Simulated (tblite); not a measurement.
Compound: C₂H₈FNSi.
SMILES with atom numbers: `[CH3:1][Si:2]([CH3:3])([NH2:4])[F:5]` (hydrogens: H6, H7, H8 on C1; H9, H10, H11 on C3; H12, H13 on N4)

Structure used (GFN2-xTB), in Å, numbered top down from 1:
```
atom  x, y, z in Å
C1    -1.3388    0.9163   -0.6179
Si2   -0.0605   -0.0310    0.4227
C3     1.7147    0.2921   -0.1460
N4    -0.2947   -1.7251    0.6166
F5    -0.2410    0.5144    1.9406
H6    -1.3293    0.6004   -1.6568
H7    -2.3443    0.7596   -0.2365
H8    -1.1499    1.9855   -0.6012
H9     2.4259   -0.1899    0.5169
H10    1.8904   -0.0824   -1.1493
H11    1.9353    1.3551   -0.1500
H12   -0.1636   -2.3499   -0.1597
H13   -1.0485   -2.0447    1.2029
```

Computed with GFN2-xTB (tblite): harmonic, unscaled wavenumbers at the GFN2-xTB geometry, gas phase. Against measured fundamentals such values can be off by several per cent, at times by over 20. One conformer, not necessarily the lowest.

Harmonic wavenumbers (cm⁻¹): 76.7, 91.0, 133.3, 160.3, 187.4, 212.4, 246.6, 256.0, 471.8, 649.2, 757.1, 758.0, 786.0, 794.4, 818.4, 841.1, 887.3, 941.8, 1381.2, 1383.9, 1484.0, 1485.2, 1488.7, 1489.4, 1511.4, 3036.3, 3043.5, 3046.8, 3048.9, 3052.6, 3054.6, 3484.4, 3531.4.

A = 3549, B = 3421, C = 3095 MHz; mass 93.041 u (most abundant isotopes); point group C1, symmetry number 1.

What is the zero-point energy?

Half the sum of the wavenumbers: 22296 cm⁻¹ = 63.75 kcal/mol.

Entropy at 298.15 K, 1 bar (ideal gas, RRHO, classical rotation)?

Translation 39.53, rotation 26.55, vibration 23.54: S = 89.6 cal/(mol K).

And Cp and H(298.15 K) − H(0)?

Cp = 30.68 cal/(mol K), of which vibrations give 22.73 (their classical limit is 33 R = 65.6); H(298.15 K) − H(0) = 6.09 kcal/mol without the zero-point energy, 3.72 from vibrations.

Blend soft modes into free rotors: weight 1/[1 + (100 cm⁻¹/ν̃)⁴] for the oscillator and the rest for a rotor with moment μB/(μ + B), μ = h/(8π²ν), B = 10⁻⁴⁴ kg m². What vibrational entropy results?

22.41 cal/(mol K) in place of 23.54, which changes −T·S at 298.15 K by +0.34 kcal/mol.

Which modes carry the vibrational entropy at 298.15 K?

76.7 cm⁻¹: 3.97; 91.0 cm⁻¹: 3.64; 133.3 cm⁻¹: 2.90; 160.3 cm⁻¹: 2.55; 187.4 cm⁻¹: 2.25; 212.4 cm⁻¹: 2.02 cal/(mol K); the other 27 give 6.20 together.

Hindered rotation and anharmonicity are outside this model. Other conformers, if any are populated, would add a mixing term that is left out. The structure is chiral; the term R ln 2 for an equal mix with its mirror image is left out.

Run time: the GFN2-xTB harmonic vibrations run behind this (13 atoms in its input) took 0.97 s on one thread of AMD EPYC, with a peak memory of 0.18 GiB. The host was shared with other jobs.
